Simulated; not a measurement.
## Nudged elastic band run: BClF2H5NSi

input.yaml

```yaml
crystal:
  periodic: [false, false, false]
  atoms:
    - { symbol: B, position_ang: [0.037021, -0.188282, 0.250828] }
    - { symbol: Cl, position_ang: [0.110768, 0.8635, 1.817107] }
    - { symbol: F, position_ang: [1.204128, -0.154428, -0.474551] }
    - { symbol: F, position_ang: [-1.10466, 0.019407, -0.483905] }
    - { symbol: "N", position_ang: [-0.075864, -1.753119, 0.834257] }
    - { symbol: H, position_ang: [0.005797, -2.383475, 0.017459] }
    - { symbol: Si, position_ang: [1.166414, -2.170299, 2.151636] }
    - { symbol: H, position_ang: [1.392196, -3.643834, 1.991559] }
    - { symbol: H, position_ang: [2.410055, -1.41064, 1.875606] }
    - { symbol: H, position_ang: [0.535415, -1.888298, 3.467734] }
    - { symbol: H, position_ang: [-1.039669, -1.870733, 1.18637] }
basis:
  gaussian: { orbitals: def2-SVP }
hamiltonian:
  xc: blyp
  dispersion: d4
neb:
  order_check: false
  images: 5
  f_tol: 0.03
  max_iterations: 60
  final_atoms:
    - { symbol: B, position_ang: [0.22207423, -0.91744043, -0.35950595] }
    - { symbol: Cl, position_ang: [-0.59243529, 1.02888721, 2.55687191] }
    - { symbol: F, position_ang: [1.44093112, -0.41245614, -0.58792553] }
    - { symbol: F, position_ang: [-0.74950258, -0.6618523, -1.24386293] }
    - { symbol: "N", position_ang: [-0.02477188, -1.70320971, 0.80737688] }
    - { symbol: H, position_ang: [-0.94998141, -2.14477434, 0.84927067] }
    - { symbol: Si, position_ang: [1.22088097, -2.29799297, 1.95243772] }
    - { symbol: H, position_ang: [1.9753724, -3.4544476, 1.36663955] }
    - { symbol: H, position_ang: [2.15653944, -1.17739086, 2.25650837] }
    - { symbol: H, position_ang: [0.48373007, -2.74877348, 3.17445893] }
    - { symbol: H, position_ang: [-0.54123607, -0.09075038, 1.86183037] }
  initial_path:
    images:
      - { positions_ang: [[0.037021, -0.188282, 0.250828], [0.110768, 0.8635, 1.817107], [1.204128, -0.154428, -0.474551], [-1.10466, 0.019407, -0.483905], [-0.075864, -1.753119, 0.834257], [0.005797, -2.383475, 0.017459], [1.166414, -2.170299, 2.151636], [1.392196, -3.643834, 1.991559], [2.410055, -1.41064, 1.875606], [0.535415, -1.888298, 3.467734], [-1.039669, -1.870733, 1.18637]] }
      - { positions_ang: [[0.01475185, -0.13107025, 0.16464041], [0.05823397, 0.57248712, 1.94546735], [1.17537861, -0.09803344, -0.53603585], [-1.12553013, -0.00449359, -0.54807595], [-0.01911841, -1.75729268, 0.75022765], [-0.12859999, -2.43572122, 0.02878876], [1.13128063, -2.16564984, 2.12573542], [1.35714067, -3.62822663, 2.04264395], [2.38862442, -1.4287931, 1.92277712], [0.46587147, -1.83249901, 3.39795977], [-0.6764321, -1.67090835, 1.33997136]] }
      - { positions_ang: [[-0.00751729, -0.07385851, 0.07845283], [0.00569994, 0.28147423, 2.07382771], [1.14662921, -0.04163888, -0.5975207], [-1.14640026, -0.02839418, -0.6122469], [0.03762719, -1.76146636, 0.6661983], [-0.26299697, -2.48796744, 0.04011852], [1.09614726, -2.16100067, 2.09983484], [1.32208535, -3.61261925, 2.0937289], [2.36719384, -1.4469462, 1.96994824], [0.39632794, -1.77670002, 3.32818555], [-0.3131952, -1.4710837, 1.49357272]] }
      - { positions_ang: [[-0.02978644, -0.01664676, -0.00773476], [-0.04683409, -0.00953865, 2.20218806], [1.11787982, 0.01475568, -0.65900556], [-1.16727039, -0.05229478, -0.67641786], [0.09437278, -1.76564004, 0.58216895], [-0.39739396, -2.54021366, 0.05144829], [1.06101389, -2.15635151, 2.07393426], [1.28703002, -3.59701188, 2.14481385], [2.34576327, -1.4650993, 2.01711936], [0.32678442, -1.72090103, 3.25841132], [0.05004169, -1.27125906, 1.64717409]] }
      - { positions_ang: [[0.05416711, -0.31691132, -0.12499182], [-0.22870116, 0.3366033, 2.32041601], [1.22556359, -0.12764826, -0.63531221], [-1.02801446, -0.25548062, -0.86556621], [0.0546579, -1.74482993, 0.65723826], [-0.58158978, -2.40840055, 0.31738908], [1.11430292, -2.20356533, 2.03343541], [1.51647748, -3.54949045, 1.88542241], [2.28268866, -1.36919649, 2.0969157], [0.37909963, -2.06352518, 3.23042719], [-0.1470509, -0.87775616, 1.71872618]] }
      - { positions_ang: [[0.13812067, -0.61717587, -0.24224888], [-0.41056823, 0.68274526, 2.43864396], [1.33324735, -0.2700522, -0.61161887], [-0.88875852, -0.45866646, -1.05471457], [0.01494301, -1.72401982, 0.73230757], [-0.76578559, -2.27658745, 0.58332988], [1.16759194, -2.25077915, 1.99293657], [1.74592494, -3.50196903, 1.62603098], [2.21961405, -1.27329368, 2.17671203], [0.43141485, -2.40614933, 3.20244306], [-0.34414348, -0.48425327, 1.79027828]] }
      - { positions_ang: [[0.22207423, -0.91744043, -0.35950595], [-0.59243529, 1.02888721, 2.55687191], [1.44093112, -0.41245614, -0.58792553], [-0.74950258, -0.6618523, -1.24386293], [-0.02477188, -1.70320971, 0.80737688], [-0.94998141, -2.14477434, 0.84927067], [1.22088097, -2.29799297, 1.95243772], [1.9753724, -3.4544476, 1.36663955], [2.15653944, -1.17739086, 2.25650837], [0.48373007, -2.74877348, 3.17445893], [-0.54123607, -0.09075038, 1.86183037]] }
```

Launched with:

```bash
$ dft run input.yaml --threads 4 --pin off --max-ram 5120MiB --backend cpu --events-out ev --progress --plain --runs-dir out
```

Output, in part (warnings, iteration lines, the closing report on the highest movable image, with atoms numbered from 0):

```
NEB end point (image 0): max|allowed force component| = 1.545e-2 eV/Å (the criterion of neb.relax_end_points is 1.000e-2)
NEB end point (image 6): max|allowed force component| = 2.883e-2 eV/Å (the criterion of neb.relax_end_points is 1.000e-2)
NEB iter   1: max|band force component| = 8.761e0 eV/Å  barrier→ = 7.1118 eV  barrier← = 6.7810 eV  Δτ_max = 0.2000 Å  (204 SCF iters)
NEB iter   2: max|band force component| = 4.867e0 eV/Å  barrier→ = 3.9032 eV  barrier← = 3.5723 eV  Δτ_max = 0.1981 Å  (175 SCF iters)
NEB iter   3: max|band force component| = 2.398e0 eV/Å  barrier→ = 2.1852 eV  barrier← = 1.8543 eV  Δτ_max = 0.1996 Å  (165 SCF iters)
NEB iter   4: max|band force component| = 1.569e0 eV/Å  barrier→ = 1.4530 eV  barrier← = 1.1221 eV  Δτ_max = 0.1954 Å  (163 SCF iters)
NEB iter   5: max|band force component| = 1.591e0 eV/Å  barrier→ = 1.2965 eV  barrier← = 0.9656 eV  Δτ_max = 0.0994 Å  (161 SCF iters)
NEB iter   6: max|band force component| = 1.028e0 eV/Å  barrier→ = 1.1106 eV  barrier← = 0.7798 eV  Δτ_max = 0.0994 Å  (149 SCF iters)
NEB iter   7: max|band force component| = 5.789e-1 eV/Å  barrier→ = 1.0516 eV  barrier← = 0.7208 eV  Δτ_max = 0.0989 Å  (148 SCF iters)
NEB iter   8: max|band force component| = 3.327e-1 eV/Å  barrier→ = 1.0214 eV  barrier← = 0.6906 eV  CI = image 3  Δτ_max = 0.0996 Å  (147 SCF iters)
NEB iter   9: max|band force component| = 1.944e-1 eV/Å  barrier→ = 1.0261 eV  barrier← = 0.6953 eV  CI = image 3  Δτ_max = 0.0992 Å  (148 SCF iters)
NEB iter  10: max|band force component| = 1.797e-1 eV/Å  barrier→ = 1.0107 eV  barrier← = 0.6799 eV  CI = image 3  Δτ_max = 0.0994 Å  (149 SCF iters)
NEB iter  11: max|band force component| = 4.701e-1 eV/Å  barrier→ = 0.9965 eV  barrier← = 0.6657 eV  CI = image 3  Δτ_max = 0.0497 Å  (146 SCF iters)
NEB iter  12: max|band force component| = 1.125e-1 eV/Å  barrier→ = 0.9882 eV  barrier← = 0.6574 eV  CI = image 3  Δτ_max = 0.0994 Å  (147 SCF iters)
NEB iter  13: max|band force component| = 1.540e-1 eV/Å  barrier→ = 0.9764 eV  barrier← = 0.6456 eV  CI = image 3  Δτ_max = 0.0499 Å  (144 SCF iters)
NEB iter  14: max|band force component| = 1.297e-1 eV/Å  barrier→ = 0.9702 eV  barrier← = 0.6394 eV  CI = image 3  Δτ_max = 0.0499 Å  (148 SCF iters)
NEB iter  15: max|band force component| = 8.100e-2 eV/Å  barrier→ = 0.9648 eV  barrier← = 0.6339 eV  CI = image 3  Δτ_max = 0.0499 Å  (147 SCF iters)
NEB iter  16: max|band force component| = 6.926e-2 eV/Å  barrier→ = 0.9596 eV  barrier← = 0.6287 eV  CI = image 3  Δτ_max = 0.0499 Å  (146 SCF iters)
NEB iter  17: max|band force component| = 5.927e-2 eV/Å  barrier→ = 0.9546 eV  barrier← = 0.6238 eV  CI = image 3  Δτ_max = 0.0499 Å  (147 SCF iters)
NEB iter  18: max|band force component| = 5.357e-2 eV/Å  barrier→ = 0.9498 eV  barrier← = 0.6190 eV  CI = image 3  Δτ_max = 0.0499 Å  (147 SCF iters)
NEB iter  19: max|band force component| = 9.048e-2 eV/Å  barrier→ = 0.9452 eV  barrier← = 0.6144 eV  CI = image 3  Δτ_max = 0.0249 Å  (148 SCF iters)
NEB iter  20: max|band force component| = 1.149e-1 eV/Å  barrier→ = 0.9430 eV  barrier← = 0.6121 eV  CI = image 3  Δτ_max = 0.0125 Å  (143 SCF iters)
NEB iter  21: max|band force component| = 6.082e-2 eV/Å  barrier→ = 0.9419 eV  barrier← = 0.6110 eV  CI = image 3  Δτ_max = 0.0249 Å  (147 SCF iters)
NEB iter  22: max|band force component| = 6.203e-2 eV/Å  barrier→ = 0.9397 eV  barrier← = 0.6088 eV  CI = image 3  Δτ_max = 0.0499 Å  (144 SCF iters)
NEB iter  23: max|band force component| = 6.128e-2 eV/Å  barrier→ = 0.9356 eV  barrier← = 0.6047 eV  CI = image 3  Δτ_max = 0.0499 Å  (146 SCF iters)
NEB iter  24: max|band force component| = 1.034e-1 eV/Å  barrier→ = 0.9319 eV  barrier← = 0.6011 eV  CI = image 3  Δτ_max = 0.0249 Å  (147 SCF iters)
NEB iter  25: max|band force component| = 9.184e-2 eV/Å  barrier→ = 0.9302 eV  barrier← = 0.5994 eV  CI = image 3  Δτ_max = 0.0249 Å  (143 SCF iters)
NEB iter  26: max|band force component| = 4.987e-2 eV/Å  barrier→ = 0.9287 eV  barrier← = 0.5978 eV  CI = image 3  Δτ_max = 0.0499 Å  (143 SCF iters)
NEB iter  27: max|band force component| = 4.519e-2 eV/Å  barrier→ = 0.9260 eV  barrier← = 0.5951 eV  CI = image 3  Δτ_max = 0.0499 Å  (146 SCF iters)
NEB iter  28: max|band force component| = 1.337e-1 eV/Å  barrier→ = 0.9240 eV  barrier← = 0.5931 eV  CI = image 3  Δτ_max = 0.0249 Å  (145 SCF iters)
NEB iter  29: max|band force component| = 8.315e-2 eV/Å  barrier→ = 0.9232 eV  barrier← = 0.5923 eV  CI = image 3  Δτ_max = 0.0249 Å  (144 SCF iters)
NEB iter  30: max|band force component| = 3.560e-2 eV/Å  barrier→ = 0.9226 eV  barrier← = 0.5918 eV  CI = image 3  Δτ_max = 0.0498 Å  (144 SCF iters)
NEB iter  31: max|band force component| = 2.073e-2 eV/Å  barrier→ = 0.9221 eV  barrier← = 0.5913 eV  CI = image 3  Δτ_max = 0.0000 Å  (290 SCF iters)
Total energy: -28072.75046769 eV, -1031.6545512938 hartree
Atom 0 at     0.114980    -0.635774    -0.045103 Å, force    -0.008943     0.018726     0.000630 eV/Å
Atom 1 at    -0.604388     1.143360     1.495363 Å, force    -0.000558    -0.000355     0.002424 eV/Å
Atom 2 at     1.386050    -0.323618    -0.324829 Å, force     0.005856    -0.008905     0.001237 eV/Å
Atom 3 at    -0.804464    -0.634978    -1.012646 Å, force     0.000772    -0.007732     0.000225 eV/Å
Atom 4 at    -0.123360    -1.528686     1.169089 Å, force     0.003550    -0.011197    -0.008462 eV/Å
Atom 5 at    -0.973960    -2.100182     1.060894 Å, force     0.000557    -0.000383     0.002302 eV/Å
Atom 6 at     1.277317    -2.363955     1.973566 Å, force    -0.001933     0.001968    -0.000890 eV/Å
Atom 7 at     1.965468    -3.271470     1.005756 Å, force     0.000545     0.001219     0.000235 eV/Å
Atom 8 at     2.187395    -1.292207     2.462776 Å, force     0.000764    -0.000175     0.001026 eV/Å
Atom 9 at     0.689755    -3.150194     3.100587 Å, force     0.000136    -0.001323    -0.000473 eV/Å
Atom 10 at    -0.473190    -0.422496     1.748647 Å, force    -0.000746     0.008157     0.001746 eV/Å
Dipole moment:     0.088596    -0.981483     0.286194 e Å
```

The forces met the threshold. The profile has 2 maxima (images 1, 3) with wells between them (image 2): this band takes more than one step, which may be the mechanism or a detour left from its start path. A vibrational analysis at the climbing image gives one clearly imaginary mode, 909i cm⁻¹: a first-order saddle point. The orbitals stay closed-shell, which can raise the energy where a bond breaks towards radicals; this wasn't checked here.

Final band (atoms are numbered from 1 in the order of the input):

```csv
image,path coordinate (Å),energy (eV),B1–Cl2 (Å),N5–H11 (Å),Cl2–H11 (Å)
0,0.00,0.00,1.89,1.03,3.03
1,1.37,0.02,1.88,1.03,2.80
2,2.73,0.00,1.87,1.03,2.66
3,4.10,0.92,2.46,1.30,1.59
4,4.70,0.43,2.97,1.84,1.33
5,5.29,0.34,3.41,2.01,1.32
6,5.89,0.33,3.60,1.99,1.32
```

Time of the run: 110 s on 4 threads of Intel(R) Xeon(R) 6975P-C (Granite Rapids) (shared host), peak memory 0.18 GiB.
